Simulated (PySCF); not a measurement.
A coupled-cluster job on `F/C=C1C=C\1Br`.

Computed with EOM-CCSD/aug-cc-pVDZ, vertical, frozen core, gas phase (PySCF 2.14.0). Geometry: PBE0-D3(BJ)/def2-SVP. The command runs a driver script over a list of jobs; the input below is this job's line of settings and its coordinates in Å.

Command:
```bash
OMP_NUM_THREADS=1 python probes_run.py task.json out
```

Input:
```
{"job": {"kind": "eom", "basis": "aug-cc-pVDZ", "nee": 0}, "charge": 0, "multiplicity": 1}
F     -2.486201     0.202090     0.375043
C     -1.376601    -0.556606     0.427001
C     -0.164894    -0.026389     0.373605
C      0.755749     1.099432     0.279859
C      1.267329    -0.109522     0.370449
Br     2.748934    -1.178787     0.445009
H     -1.570618    -1.626727     0.513339
H      0.881632     2.175166     0.195693
```

Task: Estimate the output.

Result: 
```
E(HF) = -2824.3438767384
E(MP2) = -2825.2087007665
E(CCSD) = -2825.2375548373
T1 diagnostic = 0.0121

EOM-IP-CCSD (eV)   Koopmans (eV)
   8.2207       8.4234
  11.0837      11.9385
  11.5416      12.2842
  12.1196      13.1756
  13.3456      15.3331
  14.0350      15.1660
  14.6588      16.4332
  15.5614      18.3221
```

Task: What share of the CCSD correlation energy does MP2 give?

Result: MP2 -0.86482 Eh against CCSD -0.89368 Eh: 96.8 %.

Main results: CCSD correlation energy -0.8937 Eh; T1 diagnostic 0.012; first ionisation 8.22 eV.

The run took 12 min wall on one thread, Arm Neoverse V1 (aarch64), no GPU, shared host, and the process peaked at 3.0 GiB of memory.
Labels such as C1 count atoms from 1, the log's own numbers from 0.
